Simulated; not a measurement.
Basis-set extrapolation for `CN[SiH](Cl)Cl` (PBE0-D4/def2-TZVP geometry, frozen core, the Gaussian-basis code of the program). Multiplicity 1, RHF reference.

|  | def2-TZVPP | def2-QZVPP |
| --- | --- | --- |
| HF | -1303.374925 | -1303.414439 |
| MP2 correlation | -0.882562 | -0.958447 |
| CCSD(T) correlation | -0.978197 | not run |

Energies in hartree. Use E(X) = E(∞) + A·exp(−7.88·√X) for Hartree–Fock and E(X) = E(∞) + B·X^(−2.97) for correlation, with X = 3 and 4, and add CCSD(T) minus MP2 of the smaller set to the MP2 limit.

**Question.** What is the CCSD(T) energy at the basis-set limit?

**Answer.** HF limit: -1303.414439 + (-0.039514) × 0.13774 = -1303.41988. MP2 limit: -0.958447 + (-0.075885) × 0.74074 = -1.01466. Higher-order term: -0.978197 − (-0.882562) = -0.09564. Total: -1304.53018 hartree, 464.9 kJ/mol below CCSD(T)/def2-TZVPP.

Wall times of runs on this molecule (10 atoms): PBE0-D4/def2-TZVPP single point, 2.9 s; PBE0-D4/def2-TZVP vibrational analysis, 2.3 min. They ran on 4 threads of Intel Xeon Platinum 8488C. The hosts were shared with other jobs. The program was a development build.
